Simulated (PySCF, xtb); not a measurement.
Ga(Cl)2(OH)(NH3) (Cl2GaH4NO), SMILES N.[OH][Ga]([Cl])[Cl] (of its parts, which are bonded in the computed structure), neutral, multiplicity 1. Other conformers were not sampled.

Harmonic wavenumbers (cm⁻¹) from GFN2-xTB (xtb 6.7.1) at its own minimum, in rising order: 44, 75, 96, 116, 149, 165, 186, 281, 331, 383, 429, 440, 493, 572, 1190, 1461, 1470, 3356, 3372, 3387, 3678.

Task: What does PBE-D3(BJ)/def2-SVP in PySCF give at its own minimum? (An estimate is asked for; the answer gives what the named calculation found.)

Result: 96, 109, 124, 147, 156, 174, 205, 365, 397, 407, 628, 629, 665, 809, 1137, 1559, 1561, 3375, 3507, 3515, 3758. Paired by order, the mean absolute difference is 83 cm⁻¹ and the zero-point energies are 31.0 and 33.3 kcal/mol.
